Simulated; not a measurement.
The inner images of a band of BH4N + CH4O (12 atoms, charge 0, multiplicity 1) are given out of order.

All numbers below come from RKS B3LYP/6-31G*.

First end point:

```xyz
12
Properties=species:S:1:pos:R:3
B 0.201 -0.635 0.286
N 0.115 -0.424 1.668
H -0.745 -0.528 2.192
H 0.928 -0.295 2.257
H 1.271 -0.580 -0.240
H -0.805 -0.853 -0.322
O -0.225 2.590 0.649
C -1.602 2.855 0.450
H -2.112 2.058 -0.113
H -2.146 3.013 1.396
H -1.671 3.778 -0.134
H -0.149 1.738 1.109
```

Last end point:

```xyz
12
Properties=species:S:1:pos:R:3
B -0.058 0.494 0.147
N 0.144 0.131 1.840
H -0.707 0.293 2.381
H 0.423 -0.841 1.972
H 1.019 0.155 -0.293
H -0.999 -0.220 -0.151
O -0.266 1.900 0.068
C -1.568 2.402 0.220
H -2.300 1.839 -0.379
H -1.917 2.379 1.271
H -1.583 3.451 -0.102
H 0.875 0.732 2.221
```

Q: Put them in order from the first end to the last, with their energies above the first end.
A.
```xyz
12
Properties=species:S:1:pos:R:3
B 0.016 0.618 0.243
N 0.074 -0.091 1.815
H -0.854 -0.235 2.212
H 0.580 -0.977 1.838
H 1.148 0.431 -0.155
H -0.843 -0.027 -0.327
O -0.284 1.992 0.515
C -1.566 2.491 0.223
H -2.368 1.796 0.523
H -1.709 3.436 0.763
H -1.694 2.693 -0.852
H 0.562 0.588 2.400
```
B.
```xyz
12
Properties=species:S:1:pos:R:3
B 0.153 -0.303 0.291
N 0.126 -0.552 1.673
H -0.705 -0.846 2.169
H 0.962 -0.592 2.241
H 1.199 -0.087 -0.240
H -0.874 -0.373 -0.318
O -0.232 2.375 0.710
C -1.563 2.745 0.381
H -2.247 1.884 0.364
H -1.964 3.504 1.070
H -1.534 3.174 -0.625
H -0.259 1.787 1.482
```
C.
```xyz
12
Properties=species:S:1:pos:R:3
B -0.013 0.556 0.175
N 0.108 0.020 1.833
H -0.786 0.060 2.324
H 0.459 -0.937 1.889
H 1.098 0.289 -0.231
H -0.913 -0.148 -0.248
O -0.261 1.953 0.233
C -1.573 2.457 0.228
H -2.325 1.665 0.093
H -1.797 2.988 1.168
H -1.696 3.181 -0.591
H 0.760 0.632 2.324
```
D.
```xyz
12
Properties=species:S:1:pos:R:3
B -0.025 0.571 0.225
N 0.036 -0.107 1.850
H -0.704 -0.780 2.048
H 0.933 -0.548 2.053
H 1.079 0.298 -0.194
H -0.945 -0.036 -0.288
O -0.231 1.966 0.455
C -1.490 2.536 0.196
H -2.322 1.864 0.463
H -1.590 3.460 0.782
H -1.606 2.798 -0.867
H -0.073 0.694 2.474
```
E.
```xyz
12
Properties=species:S:1:pos:R:3
B 0.028 0.327 0.282
N 0.009 -0.133 1.789
H -0.705 -0.803 2.057
H 0.898 -0.404 2.200
H 1.111 0.282 -0.235
H -0.911 -0.094 -0.347
O -0.275 1.845 0.755
C -1.471 2.492 0.326
H -2.347 1.839 0.436
H -1.610 3.402 0.917
H -1.365 2.762 -0.729
H -0.301 1.200 1.744
```
F.
```xyz
12
Properties=species:S:1:pos:R:3
B 0.180 -0.472 0.283
N 0.123 -0.506 1.683
H -0.726 -0.695 2.200
H 0.948 -0.484 2.269
H 1.241 -0.346 -0.249
H -0.839 -0.582 -0.332
O -0.224 2.505 0.649
C -1.590 2.808 0.415
H -2.176 1.922 0.130
H -2.072 3.282 1.285
H -1.622 3.517 -0.417
H -0.182 1.767 1.278
```
G.
```xyz
12
Properties=species:S:1:pos:R:3
B 0.100 -0.025 0.306
N 0.087 -0.423 1.679
H -0.713 -0.867 2.106
H 0.935 -0.538 2.215
H 1.146 0.181 -0.231
H -0.911 -0.164 -0.323
O -0.249 2.087 0.773
C -1.507 2.602 0.357
H -2.316 1.867 0.468
H -1.759 3.512 0.916
H -1.412 2.850 -0.703
H -0.341 1.632 1.632
```

A: F (+0.01 eV), B (+0.03 eV), G (+0.15 eV), E (+0.49 eV), D (-0.47 eV), A (-0.51 eV), C (-0.52 eV).

Run time: 5.5 min on 1 thread of AMD EPYC 7R43 64-Core Processor (Zen 3) (shared host), peak memory 0.16 GiB.
